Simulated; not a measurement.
Values are calculated unless marked as measured or tabulated.
Hs5+, 103 electrons, occupied as [Rn] 5f14 6d3 (the NIST ground configuration).

Level of theory: scalar-relativistic Kohn-Sham, BLYP, spin-polarised, spherical densities, finite nucleus; open shells are filled with parallel spins first (spin-orbit coupling, left out, can overturn this in heavy ions); Fermi nuclear charge, rms radius 5.97 fm (estimated from 0.836 A^(1/3) + 0.57 fm) (a radial shooting solver on a logarithmic mesh with Libxc functionals).

Energy parts (eV):
part                       energy
total                 -1157066.58
kinetic                1486097.27
electron-nucleus      -3037118.44
Hartree                 411262.06
exchange-correlation    -17307.47

Orbitals (lengths in bohr, moments of r in powers of bohr; r(max) is where P^2 peaks):
1s down: occ. 1; eigenvalue (eV) -174195.2; <1/r> 170.6; <r^4> 7.842e-08; r(max) 0.005804
1s up: occ. 1; eigenvalue (eV) -174195.2; <1/r> 170.6; <r^4> 7.842e-08; r(max) 0.005804
2s up: occ. 1; eigenvalue (eV) -34877.71; <1/r> 40.31; <r^4> 9.791e-06; r(max) 0.03682
2s down: occ. 1; eigenvalue (eV) -34877.60; <1/r> 40.31; <r^4> 9.791e-06; r(max) 0.03682
2p up: occ. 3; eigenvalue (eV) -26888.77; <1/r> 29.84; <r^4> 0.00001107; r(max) 0.03347
2p down: occ. 3; eigenvalue (eV) -26888.66; <1/r> 29.84; <r^4> 0.00001107; r(max) 0.03347
3s up: occ. 1; eigenvalue (eV) -9287.919; <1/r> 14.50; <r^4> 0.0003466; r(max) 0.1060
3s down: occ. 1; eigenvalue (eV) -9287.881; <1/r> 14.50; <r^4> 0.0003466; r(max) 0.1060
3p up: occ. 3; eigenvalue (eV) -7143.885; <1/r> 11.65; <r^4> 0.0004872; r(max) 0.1133
3p down: occ. 3; eigenvalue (eV) -7143.846; <1/r> 11.65; <r^4> 0.0004872; r(max) 0.1133
3d up: occ. 5; eigenvalue (eV) -5737.320; <1/r> 10.56; <r^4> 0.0003889; r(max) 0.09359
3d down: occ. 5; eigenvalue (eV) -5737.245; <1/r> 10.56; <r^4> 0.0003889; r(max) 0.09359
4s up: occ. 1; eigenvalue (eV) -2632.814; <1/r> 6.352; <r^4> 0.006530; r(max) 0.2348
4s down: occ. 1; eigenvalue (eV) -2632.724; <1/r> 6.352; <r^4> 0.006530; r(max) 0.2348
4p up: occ. 3; eigenvalue (eV) -1937.843; <1/r> 5.268; <r^4> 0.01019; r(max) 0.2598
4p down: occ. 3; eigenvalue (eV) -1937.763; <1/r> 5.268; <r^4> 0.01019; r(max) 0.2598
4d up: occ. 5; eigenvalue (eV) -1402.094; <1/r> 4.727; <r^4> 0.01241; r(max) 0.2623
4d down: occ. 5; eigenvalue (eV) -1401.998; <1/r> 4.727; <r^4> 0.01240; r(max) 0.2623
4f up: occ. 7; eigenvalue (eV) -889.3523; <1/r> 4.376; <r^4> 0.01162; r(max) 0.2219
4f down: occ. 7; eigenvalue (eV) -889.2609; <1/r> 4.376; <r^4> 0.01162; r(max) 0.2219
5s up: occ. 1; eigenvalue (eV) -695.4769; <1/r> 2.991; <r^4> 0.09785; r(max) 0.4706
5s down: occ. 1; eigenvalue (eV) -695.2567; <1/r> 2.991; <r^4> 0.09787; r(max) 0.4705
5p up: occ. 3; eigenvalue (eV) -466.8228; <1/r> 2.479; <r^4> 0.1746; r(max) 0.5346
5p down: occ. 3; eigenvalue (eV) -466.6298; <1/r> 2.478; <r^4> 0.1746; r(max) 0.5346
5d up: occ. 5; eigenvalue (eV) -275.5555; <1/r> 2.105; <r^4> 0.3116; r(max) 0.5901
5d down: occ. 5; eigenvalue (eV) -275.3630; <1/r> 2.105; <r^4> 0.3105; r(max) 0.5902
6s up: occ. 1; eigenvalue (eV) -161.9249; <1/r> 1.323; <r^4> 1.899; r(max) 0.9525
6s down: occ. 1; eigenvalue (eV) -160.9803; <1/r> 1.330; <r^4> 1.863; r(max) 0.9503
6p up: occ. 3; eigenvalue (eV) -103.6987; <1/r> 1.028; <r^4> 4.595; r(max) 1.155
6p down: occ. 3; eigenvalue (eV) -101.9927; <1/r> 1.036; <r^4> 4.522; r(max) 1.149
5f up: occ. 7; eigenvalue (eV) -100.1974; <1/r> 1.632; <r^4> 0.9688; r(max) 0.6693
5f down: occ. 7; eigenvalue (eV) -99.7508; <1/r> 1.638; <r^4> 0.9403; r(max) 0.6689
6d up: occ. 3; eigenvalue (eV) -57.5449; <1/r> 0.7458; <r^4> 15.57; r(max) 1.495
6d down: occ. 0; eigenvalue (eV) -55.4423; <1/r> 0.7432; <r^4> 16.33; r(max) 1.489

The highest occupied level is 6d up at -57.545 eV. The spin density at the nucleus is -119.0 e/bohr^3 (1s -0.7, 2s -7.8, 3s 2.8, 4s 4.9, 5s 0.3, 6s -118.5). The electron density at the nucleus is 2.822e+07 e/bohr^3 (large components only).

Cost: the run behind this took 0.41 s (wall time) on one thread (processor not recorded).
